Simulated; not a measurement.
`BCC1CO1` + HI → `IC1CO1` + `BC`  (substitution at a C–C bond)

Computed with an electronic-structure code on PBE0-D4/def2-TZVP structures; ΔE is electronic, products minus reactants. CBS: MP2 limit from def2 TZ/QZ plus the TZ coupled-cluster correction, frozen cores. This one scheme is used for every species. DFT in def2-TZVPP. B3LYP here is the variant with VWN-RPA as its local correlation; programs differ in this. Elements past krypton have def2 core potentials. For I outer-core shells are correlated without core-valence functions, which leaves a few kJ/mol of doubt a bond. One conformer a species, not always the lowest.

`BCC1CO1`:

Cartesian coordinates in Å:
```
B -1.262 -0.305 -1.532
C -0.250 0.455 -0.631
C 0.518 -0.369 0.359
C 0.983 0.162 1.635
O -0.160 -0.678 1.568
H -2.096 0.302 -2.141
H -1.182 -1.490 -1.687
H 0.455 0.882 -1.370
H -0.698 1.329 -0.146
H 1.061 -1.215 -0.062
H 1.851 -0.273 2.124
H 0.780 1.202 1.880
```

HI:

Z-matrix (Å, degrees):
```
I
H 1 1.610
```

`IC1CO1`:

Cartesian coordinates in Å:
```
I -0.720 1.510 1.752
C -0.535 0.362 -0.027
C 0.632 -0.476 -0.246
O -0.654 -1.012 0.076
H -1.070 0.844 -0.839
H 1.374 -0.556 0.542
H 0.972 -0.673 -1.259
```

`BC`:

```xyz
7

B    -0.113   -0.752    0.442
C     0.165    0.562   -0.330
H    -0.256   -1.790   -0.140
H    -0.258   -0.748    1.632
H     0.655    0.438   -1.297
H    -0.848    0.944   -0.555
H     0.655    1.346    0.249
```

```
             level  ΔE (eV)
         r2SCAN-D4     0.10
          B3LYP-D4     0.11
            B2PLYP     0.12
             B3LYP     0.11
CCSD(T)/def2-TZVPP     0.18
     HF/def2-QZVPP     0.28
     MP2/CBS(def2)     0.08
    CCSD/CBS(def2)     0.17
```

(1) What does CCSD(T)/CBS give? (Best estimate.)

Largest T1 diagnostic among the species: 0.011.

Answers

(1) The program gave: +0.13 eV. The listed levels differ from it by -0.03, -0.02, -0.01, -0.02, 0.05, 0.15, -0.05, 0.04 eV.

From PBE to PBE0 (25 % exact exchange), in def2-TZVPP and without D4, ΔE moves by +0.09 eV. In def2-TZVPP, CCSD(T) changes the Hartree–Fock value by −0.11 eV (the triples alone add −0.04 eV) and MP2 changes it by −0.17 eV.

CCSD(T)/CBS has its own doubt, a few kJ/mol and more with outer-core shells, so smaller differences from it don't rank the levels.

Wall times of runs on species here (2 to 12 atoms): PBE0-D4/def2-TZVPP single point (4 runs), 0.35 to 3.4 s each on 2 to 4 threads; B3LYP-D4/def2-TZVPP single point (4 runs), 0.4 to 5 s each on 2 to 4 threads; CCSD(T)/def2-QZVPP single point (2 runs), 2.6 to 6.5 s each on 2 threads, plus one NVIDIA H100 GPU for one of the runs; PBE0-D4/def2-TZVP relaxation (4 runs), 2 to 31 s each on 2 to 4 threads; PBE0-D4/def2-TZVP vibrational analysis (3 runs), 3.6 s to 2 min each on 2 threads; CCSD(T)/def2-TZVPP single point (4 runs), 0.8 s to 2.5 min each on 2 to 4 threads. The processor was Arm Neoverse V1 (where recorded). Some hosts and some GPUs were shared, and the program was a development build.
